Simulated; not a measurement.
Reactions of CH6ClNSi, SMILES `NC[SiH2]Cl`.

Computed with an electronic-structure code on PBE0-D4/def2-TZVP structures; ΔE is electronic, products minus reactants. CCSD(T)/CBS adds triple-zeta CCSD(T) − MP2 to the extrapolated MP2 energy (def2 sets, frozen cores). This one scheme is used for every species. def2 core potentials past Kr. For Ge, Sn outer-core shells are correlated without core-valence functions, which leaves a few kJ/mol of doubt a bond. Scalar relativity is left out up to krypton. One conformer a species, not always the lowest.

(1) Order these by ΔE at CCSD(T)/CBS, lowest first. (An estimate is asked.)
A. `NC[SiH2]Cl` + `NBCN` → `NB[SiH2]Cl` + `NCCN`
B. `NC[SiH2]Cl` → CH₃NH₂ + `[SiH]Cl`
C. `NC[SiH2]Cl` + `C=[CH][SnH3]` → `Cl[SiH2][SnH3]` + `C=CCN`
D. `NC[SiH2]Cl` + `[OH][GeH3]` → `NC[O][GeH3]` + `[SiH3]Cl`
E. `NC[SiH2]Cl` + PH₃ → `NC[SiH2]P` + HCl
F. `NC[SiH2]Cl` + `FB1CO1` → `FB1OC1[SiH2]Cl` + CH₃NH₂
G. `NC[SiH2]Cl` + `CN[SiH2]O` → `CN([SiH2]O)[SiH2]Cl` + CH₃NH₂

Largest T1 diagnostic: 0.014, for `FB1CO1`.

## Answers

(1) G (-71.9 kJ/mol), C (-15.3 kJ/mol), F (-4.0 kJ/mol), A (+25.4 kJ/mol), D (+48.9 kJ/mol), E (+81.1 kJ/mol), B (+191.7 kJ/mol).

Wall-clock times of runs on species here: PBE0-D4/def2-TZVP vibrational analysis (15 runs), 1.5 s to 2.8 min each. They ran on 2 to 4 threads of various Arm Neoverse and Intel Xeon processors (where recorded). Some shared hosts; development build.
